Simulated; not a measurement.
## Nudged elastic band run: AlFH₄NO

input.yaml

```yaml
crystal:
  periodic: [false, false, false]
  atoms:
    - { symbol: Al, position_ang: [-0.131267, 0.129045, 0.321884] }
    - { symbol: F, position_ang: [-0.450014, 1.662862, 0.897398] }
    - { symbol: "N", position_ang: [1.504496, -0.002789, -0.574182] }
    - { symbol: H, position_ang: [1.797752, -0.906897, -0.945191] }
    - { symbol: H, position_ang: [2.325325, 0.483303, -0.213205] }
    - { symbol: O, position_ang: [-1.357575, -0.832641, -0.35142] }
    - { symbol: H, position_ang: [-2.295144, -0.646514, -0.364515] }
    - { symbol: H, position_ang: [0.919826, -0.733069, 1.347733] }
magnetization:
  spin_polarized: true
  initial_magnetization: 1
basis:
  gaussian: { orbitals: def2-SVP }
hamiltonian:
  xc: r2scanh
  dispersion: d4
neb:
  order_check: false
  images: 5
  f_tol: 0.05
  max_iterations: 60
  final_atoms:
    - { symbol: Al, position_ang: [0.57685613, -0.42101662, 0.69658739] }
    - { symbol: F, position_ang: [0.07983767, 1.03757078, 1.43043762] }
    - { symbol: "N", position_ang: [1.82474592, -0.20412956, -0.56184864] }
    - { symbol: H, position_ang: [2.43112648, -0.93841461, -0.90480175] }
    - { symbol: H, position_ang: [2.21558897, 0.70023309, -0.80682432] }
    - { symbol: O, position_ang: [-1.29571255, -0.34677702, -0.13754603] }
    - { symbol: H, position_ang: [-1.89701329, -1.08535186, 0.02291209] }
    - { symbol: H, position_ang: [-1.62203034, 0.4111858, 0.37958564] }
  initial_path:
    images:
      - { positions_ang: [[-0.131267, 0.129045, 0.321884], [-0.450014, 1.662862, 0.897398], [1.504496, -0.002789, -0.574182], [1.797752, -0.906897, -0.945191], [2.325325, 0.483303, -0.213205], [-1.357575, -0.832641, -0.35142], [-2.295144, -0.646514, -0.364515], [0.919826, -0.733069, 1.347733]] }
      - { positions_ang: [[-0.08671448, 0.08705041, 0.20931258], [-0.29707354, 1.20714983, 1.23225087], [1.55682756, -0.06163732, -0.70434348], [1.9007081, -0.98293853, -0.98847048], [2.26100787, 0.5474204, -0.6015167], [-1.41893654, -0.58721711, -0.53287965], [-2.21991821, -0.72773904, -0.43033564], [0.61749823, -0.32878864, 1.9344845]] }
      - { positions_ang: [[-0.04216195, 0.04505583, 0.09674115], [-0.14413308, 0.75143765, 1.56710373], [1.60915912, -0.12048563, -0.83450497], [2.0036642, -1.05898005, -1.03174997], [2.19669075, 0.61153779, -0.98982839], [-1.48029807, -0.34179322, -0.71433929], [-2.14469241, -0.80896408, -0.49615628], [0.31517045, 0.07549171, 2.52123601]] }
      - { positions_ang: [[0.00239057, 0.00306124, -0.01583027], [0.00880737, 0.29572548, 1.9019566], [1.66149068, -0.17933395, -0.96466645], [2.10662029, -1.13502158, -1.07502945], [2.13237362, 0.67565519, -1.37814009], [-1.54165961, -0.09636934, -0.89579894], [-2.06946662, -0.89018911, -0.56197691], [0.01284268, 0.47977207, 3.10798751]] }
      - { positions_ang: [[0.19387909, -0.13829805, 0.22164229], [0.03248414, 0.54300725, 1.7447836], [1.7159091, -0.18759915, -0.83039385], [2.21478902, -1.06948592, -1.01828688], [2.16011207, 0.68384782, -1.1877015], [-1.45967725, -0.17983856, -0.64304797], [-2.01198218, -0.95524336, -0.36701391], [-0.53211499, 0.45690998, 2.19852022]] }
      - { positions_ang: [[0.38536761, -0.27965733, 0.45911484], [0.0561609, 0.79028901, 1.58761061], [1.77032751, -0.19586436, -0.69612124], [2.32295775, -1.00395026, -0.96154432], [2.18785052, 0.69204045, -0.99726291], [-1.3776949, -0.26330779, -0.390297], [-1.95449773, -1.02029761, -0.17205091], [-1.07707267, 0.43404789, 1.28905293]] }
      - { positions_ang: [[0.57685613, -0.42101662, 0.69658739], [0.07983767, 1.03757078, 1.43043762], [1.82474592, -0.20412956, -0.56184864], [2.43112648, -0.93841461, -0.90480175], [2.21558897, 0.70023309, -0.80682432], [-1.29571255, -0.34677702, -0.13754603], [-1.89701329, -1.08535186, 0.02291209], [-1.62203034, 0.4111858, 0.37958564]] }
```

Run as:

```bash
$ dft run input.yaml --threads 4 --pin off --max-ram 5120MiB --backend cpu --events-out ev --progress --plain --runs-dir out
```

Output, in part (warnings, iteration lines, the closing report on the highest movable image, with atoms numbered from 0):

```
NEB end point (image 0): max|allowed force component| = 1.194e-2 eV/Å (the criterion of neb.relax_end_points is 1.000e-2)
NEB end point (image 6): max|allowed force component| = 2.110e-2 eV/Å (the criterion of neb.relax_end_points is 1.000e-2)
NEB iter   1: max|band force component| = 2.034e1 eV/Å  barrier→ = 5.5862 eV  barrier← = 5.3828 eV  Δτ_max = 0.1980 Å  (217 SCF iters)
NEB iter   2: max|band force component| = 3.743e0 eV/Å  barrier→ = 2.5265 eV  barrier← = 2.3231 eV  Δτ_max = 0.2000 Å  (176 SCF iters)
NEB iter   3: max|band force component| = 2.247e0 eV/Å  barrier→ = 2.0561 eV  barrier← = 1.8527 eV  Δτ_max = 0.2000 Å  (175 SCF iters)
NEB iter   4: max|band force component| = 2.092e0 eV/Å  barrier→ = 1.7694 eV  barrier← = 1.5660 eV  Δτ_max = 0.1868 Å  (161 SCF iters)
NEB iter   5: max|band force component| = 6.647e-1 eV/Å  barrier→ = 1.4739 eV  barrier← = 1.2705 eV  Δτ_max = 0.1965 Å  (158 SCF iters)
NEB iter   6: max|band force component| = 7.220e-1 eV/Å  barrier→ = 1.4409 eV  barrier← = 1.2375 eV  Δτ_max = 0.0991 Å  (155 SCF iters)
NEB iter   7: max|band force component| = 5.989e-1 eV/Å  barrier→ = 1.4211 eV  barrier← = 1.2177 eV  Δτ_max = 0.0995 Å  (154 SCF iters)
NEB iter   8: max|band force component| = 3.338e-1 eV/Å  barrier→ = 1.4096 eV  barrier← = 1.2062 eV  CI = image 4  Δτ_max = 0.0991 Å  (146 SCF iters)
NEB iter   9: max|band force component| = 1.196e0 eV/Å  barrier→ = 1.4906 eV  barrier← = 1.2872 eV  CI = image 4  Δτ_max = 0.0504 Å  (149 SCF iters)
NEB iter  10: max|band force component| = 1.071e0 eV/Å  barrier→ = 1.4944 eV  barrier← = 1.2910 eV  CI = image 4  Δτ_max = 0.0996 Å  (140 SCF iters)
NEB iter  11: max|band force component| = 1.049e0 eV/Å  barrier→ = 1.4994 eV  barrier← = 1.2960 eV  CI = image 4  Δτ_max = 0.1945 Å  (145 SCF iters)
NEB iter  12: max|band force component| = 6.344e-1 eV/Å  barrier→ = 1.4640 eV  barrier← = 1.2606 eV  CI = image 4  Δτ_max = 0.2000 Å  (153 SCF iters)
NEB iter  13: max|band force component| = 2.888e-1 eV/Å  barrier→ = 1.4330 eV  barrier← = 1.2296 eV  CI = image 4  Δτ_max = 0.2000 Å  (149 SCF iters)
NEB iter  14: max|band force component| = 4.222e-1 eV/Å  barrier→ = 1.4376 eV  barrier← = 1.2342 eV  CI = image 4  Δτ_max = 0.1002 Å  (147 SCF iters)
NEB iter  15: max|band force component| = 1.770e-1 eV/Å  barrier→ = 1.4291 eV  barrier← = 1.2257 eV  CI = image 4  Δτ_max = 0.0999 Å  (146 SCF iters)
NEB iter  16: max|band force component| = 2.105e-1 eV/Å  barrier→ = 1.4293 eV  barrier← = 1.2259 eV  CI = image 4  Δτ_max = 0.0500 Å  (143 SCF iters)
NEB iter  17: max|band force component| = 3.336e-1 eV/Å  barrier→ = 1.4259 eV  barrier← = 1.2225 eV  CI = image 4  Δτ_max = 0.0250 Å  (141 SCF iters)
NEB iter  18: max|band force component| = 1.501e-1 eV/Å  barrier→ = 1.4242 eV  barrier← = 1.2208 eV  CI = image 4  Δτ_max = 0.0502 Å  (145 SCF iters)
NEB iter  19: max|band force component| = 6.569e-2 eV/Å  barrier→ = 1.4219 eV  barrier← = 1.2185 eV  CI = image 4  Δτ_max = 0.1002 Å  (143 SCF iters)
NEB iter  20: max|band force component| = 9.803e-2 eV/Å  barrier→ = 1.4209 eV  barrier← = 1.2175 eV  CI = image 4  Δτ_max = 0.0999 Å  (145 SCF iters)
NEB iter  21: max|band force component| = 1.429e-1 eV/Å  barrier→ = 1.4208 eV  barrier← = 1.2174 eV  CI = image 4  Δτ_max = 0.0500 Å  (148 SCF iters)
NEB iter  22: max|band force component| = 1.324e-1 eV/Å  barrier→ = 1.4208 eV  barrier← = 1.2174 eV  CI = image 4  Δτ_max = 0.0507 Å  (143 SCF iters)
NEB iter  23: max|band force component| = 1.428e-1 eV/Å  barrier→ = 1.4210 eV  barrier← = 1.2176 eV  CI = image 4  Δτ_max = 0.0502 Å  (141 SCF iters)
NEB iter  24: max|band force component| = 1.478e-1 eV/Å  barrier→ = 1.4205 eV  barrier← = 1.2171 eV  CI = image 4  Δτ_max = 0.0250 Å  (141 SCF iters)
NEB iter  25: max|band force component| = 1.532e-1 eV/Å  barrier→ = 1.4205 eV  barrier← = 1.2171 eV  CI = image 4  Δτ_max = 0.0250 Å  (138 SCF iters)
NEB iter  26: max|band force component| = 1.546e-1 eV/Å  barrier→ = 1.4205 eV  barrier← = 1.2171 eV  CI = image 4  Δτ_max = 0.0500 Å  (137 SCF iters)
NEB iter  27: max|band force component| = 1.576e-1 eV/Å  barrier→ = 1.4206 eV  barrier← = 1.2172 eV  CI = image 4  Δτ_max = 0.0980 Å  (139 SCF iters)
NEB iter  28: max|band force component| = 1.596e-1 eV/Å  barrier→ = 1.4206 eV  barrier← = 1.2172 eV  CI = image 4  Δτ_max = 0.1986 Å  (143 SCF iters)
NEB iter  29: max|band force component| = 1.900e-1 eV/Å  barrier→ = 1.4207 eV  barrier← = 1.2173 eV  CI = image 4  Δτ_max = 0.0994 Å  (147 SCF iters)
NEB iter  30: max|band force component| = 1.910e-1 eV/Å  barrier→ = 1.4206 eV  barrier← = 1.2172 eV  CI = image 4  Δτ_max = 0.0501 Å  (129 SCF iters)
NEB iter  31: max|band force component| = 2.214e-1 eV/Å  barrier→ = 1.4206 eV  barrier← = 1.2172 eV  CI = image 4  Δτ_max = 0.0250 Å  (137 SCF iters)
NEB iter  32: max|band force component| = 9.167e-1 eV/Å  barrier→ = 1.4206 eV  barrier← = 1.2172 eV  CI = image 4  Δτ_max = 0.0126 Å  (126 SCF iters)
NEB iter  33: max|band force component| = 4.808e-2 eV/Å  barrier→ = 1.4206 eV  barrier← = 1.2172 eV  CI = image 4  Δτ_max = 0.0000 Å  (278 SCF iters)
Total energy: -12906.07466721 eV, -474.2894959683 hartree
Atom 0 at     0.103750    -0.669332     0.076083 Å, force    -0.000504    -0.000363     0.000353 eV/Å
Atom 1 at    -0.038992     0.790684     1.698841 Å, force    -0.000058    -0.001360     0.000363 eV/Å
Atom 2 at     1.637451    -0.204398    -0.698566 Å, force     0.000025     0.000273     0.000247 eV/Å
Atom 3 at     2.560220    -0.529629    -0.442825 Å, force     0.000377     0.000051    -0.000294 eV/Å
Atom 4 at     1.675340     0.288074    -1.584886 Å, force     0.000242     0.000108    -0.000314 eV/Å
Atom 5 at    -1.316106    -0.190760    -0.766569 Å, force    -0.002136    -0.001119     0.000944 eV/Å
Atom 6 at    -2.177048    -0.581638    -0.617880 Å, force     0.002006     0.001233    -0.000847 eV/Å
Atom 7 at    -0.131216     0.250299     2.454304 Å, force     0.000048     0.001177    -0.000453 eV/Å
Dipole moment:    -0.009999    -0.085502     0.607783 e Å
```

It converged. The profile has 2 maxima (images 2, 4) with wells between them (image 3): this band takes more than one step, which may be the mechanism or a detour left from its start path. A vibrational analysis at the climbing image gives one clearly imaginary mode, 91i cm⁻¹: a first-order saddle point.

Final band (atoms are numbered from 1 in the order of the input):

```csv
image,path coordinate (Å),energy (kcal/mol),Al1–H8 (Å),O6–H8 (Å)
0,0.00,0.0,1.70,2.84
1,1.72,15.5,2.80,3.66
2,3.45,23.1,3.93,4.97
3,5.17,17.1,3.69,4.82
4,6.90,32.8,2.56,3.46
5,8.61,21.1,2.07,1.50
6,10.32,4.7,2.37,0.97
```

The run took 2.5 min on 4 threads of Intel(R) Xeon(R) 6975P-C (Granite Rapids) (shared host), peak memory 0.28 GiB.
